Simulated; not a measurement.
**Molecular dynamics of SiGe20H8F2**

input.yaml

```yaml
accuracy: low
crystal:
  lattice:
    - [8.004449, 0.0, 0.0]
    - [0.0, 8.004449, 0.0]
    - [0.0, 0.0, 21.51435]
  atoms:
    - { symbol: H, position: [0.4080121, 0.0, 0.0464806] }
    - { symbol: H, position: [0.0919879, 0.0, 0.0464806] }
    - { symbol: H, position: [0.9080121, 0.0, 0.0464806] }
    - { symbol: H, position: [0.5919879, 0.0, 0.0464806] }
    - { symbol: H, position: [0.4080121, 0.5, 0.0464806] }
    - { symbol: H, position: [0.0919879, 0.5, 0.0464806] }
    - { symbol: H, position: [0.9080121, 0.5, 0.0464806] }
    - { symbol: H, position: [0.5919879, 0.5, 0.0464806] }
    - { symbol: Ge, position: [0.25, 0.0, 0.0880505] }
    - { symbol: Ge, position: [0.75, 0.0, 0.0880505] }
    - { symbol: Ge, position: [0.25, 0.5, 0.0880505] }
    - { symbol: Ge, position: [0.75, 0.5, 0.0880505] }
    - { symbol: Ge, position: [0.25, 0.25, 0.1538206] }
    - { symbol: Ge, position: [0.75, 0.25, 0.1538206] }
    - { symbol: Ge, position: [0.25, 0.75, 0.1538206] }
    - { symbol: Ge, position: [0.75, 0.75, 0.1538206] }
    - { symbol: Ge, position: [0.0, 0.25, 0.2195906] }
    - { symbol: Ge, position: [0.5, 0.25, 0.2195906] }
    - { symbol: Ge, position: [0.0, 0.75, 0.2195906] }
    - { symbol: Ge, position: [0.5, 0.75, 0.2195906] }
    - { symbol: Ge, position: [0.0, 0.0, 0.2853607] }
    - { symbol: Ge, position: [0.5, 0.0, 0.2853607] }
    - { symbol: Ge, position: [0.0, 0.5, 0.2853607] }
    - { symbol: Ge, position: [0.5, 0.5, 0.2853607] }
    - { symbol: Ge, position: [0.25, 0.0969069, 0.3492715] }
    - { symbol: Ge, position: [0.75, 0.0969069, 0.3492715] }
    - { symbol: Ge, position: [0.25, 0.4030931, 0.3325385] }
    - { symbol: Ge, position: [0.75, 0.4030931, 0.3325385] }
    - { symbol: Si, position: [0.0910774, 0.2078643, 0.5370862] }
    - { symbol: F, position: [-0.0592649, 0.1563852, 0.5814287] }
    - { symbol: F, position: [0.2414197, 0.2593435, 0.5814287] }
basis:
  ecutwfc: 420.0
kpoints:
  mp_grid: { grid: [1, 1, 1] }
hamiltonian:
  xc: pbe
  pseudopotentials: { kind: paw, paw: { folder: soft_1 } }
scf:
  occupations: { method: fermi_dirac, width: 0.05 }
  lower_state_search: "off"
md:
  timestep: 0.75
  n_steps: 500
  ensemble: nve
  initial_velocities: zero
  seed: 389200
  initial_site_velocities:
    - { site: 28, velocity: [0.018482, 0.0, -0.05078] }
    - { site: 29, velocity: [0.018482, 0.0, -0.05078] }
    - { site: 30, velocity: [0.018482, 0.0, -0.05078] }
  constraints: [{ sites: [0, 1, 2, 3, 4, 5, 6, 7, 8, 9, 10, 11] }]
```

Launched with:

```bash
$ dft run input.yaml --threads 4 --pin off --max-ram 10240MiB --backend cpu --events-out ev --progress --plain --runs-dir out
```

It starts from an unrelaxed structure (largest force component 1.53 eV/Å).

Output, in part (step lines):

```
md step     0: t =     0.00 fs  T =  4071.8 K  F+E_penalty+E_count = -88264.70238127 eV  E_kin = 10.000049 eV  conserved = -88254.70233226 eV  (17 SCF iters)
md step     1: t =     0.75 fs  T =  4072.4 K  F+E_penalty+E_count = -88264.70379204 eV  E_kin = 10.001458 eV  conserved = -88254.70233389 eV  (9 SCF iters)
md step     2: t =     1.50 fs  T =  4073.5 K  F+E_penalty+E_count = -88264.70651983 eV  E_kin = 10.004181 eV  conserved = -88254.70233863 eV  (9 SCF iters)
md step     3: t =     2.25 fs  T =  4075.1 K  F+E_penalty+E_count = -88264.71049446 eV  E_kin = 10.008148 eV  conserved = -88254.70234617 eV  (10 SCF iters)
md step     4: t =     3.00 fs  T =  4077.2 K  F+E_penalty+E_count = -88264.71560262 eV  E_kin = 10.013247 eV  conserved = -88254.70235583 eV  (10 SCF iters)
md step     5: t =     3.75 fs  T =  4079.6 K  F+E_penalty+E_count = -88264.72169594 eV  E_kin = 10.019329 eV  conserved = -88254.70236671 eV  (5 SCF iters)
md step     6: t =     4.50 fs  T =  4082.4 K  F+E_penalty+E_count = -88264.72860109 eV  E_kin = 10.026223 eV  conserved = -88254.70237823 eV  (4 SCF iters)
md step     7: t =     5.25 fs  T =  4085.5 K  F+E_penalty+E_count = -88264.73613157 eV  E_kin = 10.033742 eV  conserved = -88254.70238944 eV  (3 SCF iters)
[... lines left out ...]
```

The steps, from the saved trajectory:

```tsv
time (fs)	T (K)	potential energy less start (eV)	conserved less start (meV/atom)
0	4072	0.000	0.00
12	4115	-0.107	0.00
24	4258	-0.457	0.01
36	4632	-1.377	-0.02
48	4251	-0.440	-0.02
60	3545	1.292	-0.04
72	3726	0.847	-0.06
84	3541	1.303	-0.02
96	2790	3.148	0.00
108	2342	4.248	0.00
120	2297	4.358	0.00
132	2651	3.489	-0.02
144	2671	3.440	0.00
156	2463	3.948	-0.10
168	2309	4.329	0.01
180	2190	4.622	-0.01
192	2189	4.626	0.02
204	2221	4.544	-0.03
216	1606	6.055	0.00
228	1588	6.100	-0.01
240	1923	5.277	-0.05
252	1953	5.201	-0.05
264	1726	5.760	0.00
276	1855	5.444	0.00
288	2104	4.832	-0.02
300	2332	4.271	-0.05
312	2024	5.030	0.00
324	2193	4.614	-0.01
336	2326	4.288	0.01
348	2594	3.627	-0.03
360	2459	3.961	-0.01
372	2533	3.779	-0.01
```

All steps were run. The conserved energy stayed within 0.25 meV per atom of its start (net change -0.0096 meV per atom), so the integration is sound. A run of 0.38 ps of so small a system gives no equilibrium averages. Limits of this set-up: coarse k mesh, slab without dipole correction, no dispersion correction for a molecule that may bind weakly, low accuracy level.

Mean squared displacements from the first frame to the last: H 0.00 Å², Ge 1.51 Å², Si 14.52 Å², F 33.27 Å².

Last frame:

```xyz
31
Lattice="8.0044 0.0000 0.0000 0.0000 8.0044 0.0000 0.0000 0.0000 21.5144" Properties=species:S:1:pos:R:3
H 3.266 0.000 1.000
H 0.736 0.000 1.000
H 7.268 0.000 1.000
H 4.739 0.000 1.000
H 3.266 4.002 1.000
H 0.736 4.002 1.000
H 7.268 4.002 1.000
H 4.739 4.002 1.000
Ge 2.001 0.000 1.894
Ge 6.003 0.000 1.894
Ge 2.001 4.002 1.894
Ge 6.003 4.002 1.894
Ge 1.764 2.067 3.400
Ge 5.657 1.882 3.573
Ge 1.370 5.909 3.290
Ge 6.266 5.886 3.397
Ge -0.087 2.092 4.987
Ge 3.332 2.010 5.201
Ge -0.766 6.183 5.760
Ge 4.548 6.050 5.424
Ge 1.108 0.083 6.326
Ge 6.122 0.159 5.406
Ge 0.602 4.141 6.674
Ge 4.686 3.806 6.159
Ge 2.038 -2.055 5.440
Ge 7.019 0.592 7.829
Ge 2.845 5.052 7.861
Ge 6.300 3.106 7.951
Si 3.043 4.330 10.120
F 4.047 0.494 6.010
F 2.823 3.433 11.702
```

Run time: 28 min on 4 threads of Arm Neoverse V2 (shared host), peak memory 1.3 GiB.
